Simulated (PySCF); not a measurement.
Constitutional and geometric isomers with formula C2H6OSi. Gas-phase values, no solvent. One relaxed conformer stands for each flexible species; it need not be the lowest. Strings in code marks are SMILES.

Level of theory: PySCF with PBE-D3(BJ)/def2-TZVP // B3LYP-D3(BJ)/def2-TZVP. Delta-SCF ions had no search for a lower state. Excitations are Tamm–Dancoff values on a coarser integration grid. The basis has no diffuse functions, so Rydberg states are missing or too high.

```json
[
 {"species": "`C/C=[SiH]/O` (C–Si–O–H torsion 0°)", "HOMO–LUMO gap (eV)": "3.73", "brightest of the four lowest singlets (TDA) (eV)": "5.32", "HOMO (eV)": "-4.75", "S1–T1 gap (TDA) (eV)": "1.19", "vertical ionisation energy (Delta-SCF) (eV)": "7.77", "S1 oscillator strength": "0.013"},
 {"species": "`OC[SiH]=C` (C–Si–C–O torsion -4°, Si–C–O–H torsion -49°)", "HOMO–LUMO gap (eV)": "3.73", "brightest of the four lowest singlets (TDA) (eV)": "5.59", "HOMO (eV)": "-5.50", "S1–T1 gap (TDA) (eV)": "1.80", "vertical ionisation energy (Delta-SCF) (eV)": "8.52", "S1 oscillator strength": "0.011"},
 {"species": "`C[Si](C)=O`", "HOMO–LUMO gap (eV)": "4.27", "brightest of the four lowest singlets (TDA) (eV)": "5.36", "HOMO (eV)": "-6.02", "S1–T1 gap (TDA) (eV)": "0.36", "vertical ionisation energy (Delta-SCF) (eV)": "9.55", "S1 oscillator strength": "0.000"},
 {"species": "`C1[C@@H](O)[SiH2]1` (H–O–C–Si torsion 142°)", "HOMO–LUMO gap (eV)": "5.05", "brightest of the four lowest singlets (TDA) (eV)": "5.95", "HOMO (eV)": "-5.68", "S1–T1 gap (TDA) (eV)": "1.05", "vertical ionisation energy (Delta-SCF) (eV)": "8.78", "S1 oscillator strength": "0.064"},
 {"species": "`C[C@@H]1O[SiH2]1`", "HOMO–LUMO gap (eV)": "4.84", "brightest of the four lowest singlets (TDA) (eV)": "5.60", "HOMO (eV)": "-6.14", "S1–T1 gap (TDA) (eV)": "0.98", "vertical ionisation energy (Delta-SCF) (eV)": "9.39", "S1 oscillator strength": "0.016"},
 {"species": "`C([SiH3])(=C)O` (Si–C–O–H torsion 0°)", "HOMO–LUMO gap (eV)": "4.75", "brightest of the four lowest singlets (TDA) (eV)": "6.29", "HOMO (eV)": "-5.73", "S1–T1 gap (TDA) (eV)": "1.03", "vertical ionisation energy (Delta-SCF) (eV)": "9.01", "S1 oscillator strength": "0.000"},
 {"species": "`O[SiH]1CC1` (H–O–Si–C torsion 31°)", "HOMO–LUMO gap (eV)": "5.16", "brightest of the four lowest singlets (TDA) (eV)": "6.68", "HOMO (eV)": "-5.55", "S1–T1 gap (TDA) (eV)": "0.29", "vertical ionisation energy (Delta-SCF) (eV)": "8.77", "S1 oscillator strength": "0.000"},
 {"species": "`CC(O)=[SiH2]` (Si–C–O–H torsion 17°)", "HOMO–LUMO gap (eV)": "2.59", "brightest of the four lowest singlets (TDA) (eV)": "4.84", "HOMO (eV)": "-4.77", "S1–T1 gap (TDA) (eV)": "2.55", "vertical ionisation energy (Delta-SCF) (eV)": "7.68", "S1 oscillator strength": "0.020"},
 {"species": "`C=[Si](C)O` (C–Si–O–H torsion 0°)", "HOMO–LUMO gap (eV)": "4.22", "brightest of the four lowest singlets (TDA) (eV)": "5.88", "HOMO (eV)": "-4.82", "S1–T1 gap (TDA) (eV)": "0.89", "vertical ionisation energy (Delta-SCF) (eV)": "7.96", "S1 oscillator strength": "0.021"},
 {"species": "`C=C[SiH2]O` (C–C–Si–O torsion -7°, C–Si–O–H torsion -69°)", "HOMO–LUMO gap (eV)": "5.33", "brightest of the four lowest singlets (TDA) (eV)": "–", "HOMO (eV)": "-6.82", "S1–T1 gap (TDA) (eV)": "1.40", "vertical ionisation energy (Delta-SCF) (eV)": "9.83", "S1 oscillator strength": "0.010"},
 {"species": "`C[Si@@H]1CO1`", "HOMO–LUMO gap (eV)": "5.40", "brightest of the four lowest singlets (TDA) (eV)": "6.09", "HOMO (eV)": "-6.14", "S1–T1 gap (TDA) (eV)": "0.82", "vertical ionisation energy (Delta-SCF) (eV)": "9.57", "S1 oscillator strength": "0.006"},
 {"species": "`C1C[SiH2]O1`", "HOMO–LUMO gap (eV)": "5.35", "brightest of the four lowest singlets (TDA) (eV)": "–", "HOMO (eV)": "-6.36", "S1–T1 gap (TDA) (eV)": "0.24", "vertical ionisation energy (Delta-SCF) (eV)": "9.72", "S1 oscillator strength": "0.001"}
]
```
